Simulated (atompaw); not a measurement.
Pseudopotential generation for Te: PAW (atompaw), LDA (PW92), scalar-relativistic.

```
Element                 : tellurium
Generator               : atompaw 4.2.0.5
Type                    : PAW
Functional              : LDA (PW92)
Relativity              : scalar-relativistic
Frozen core             : [Kr] 4d10
Valence charge          : 6
Reference configuration : 5s2 5p3.5 (charge +0.5)
Partial waves           : 5s (bound); 5s channel at 2.1 Ry; 5p (bound); 5p channel at 1.25 Ry; 5d channel at 0.1 Ry
Local potential         : troulliermartins scheme with l = 3 at 0 Ry, radius 1.65 bohr
Core correction         : smooth core density matched at 1.55 bohr
Augmentation charge     : sinc compensation charge, radius 1.40 bohr; PAW radius 1.95 bohr; waves and projectors: bloechl
```

All-electron outer shells of the reference configuration (LDA (PW92), scalar-relativistic, ld1.x):

```csv
shell,level (eV),outermost node (bohr),outermost maximum (bohr)
4d,-46.04,0.36,0.81
5s,-19.40,0.91,1.77
5p,-9.87,1.00,2.11
```

(1) Is a potential produced?

Results:

(1) No. atompaw 4.2.0.5 stopped with "atompaw: terminating projector 1000": the iteration for the Blöchl projector did not settle.

The atompaw run behind this lasted 1.2 s of wall time on one thread (processor not recorded).
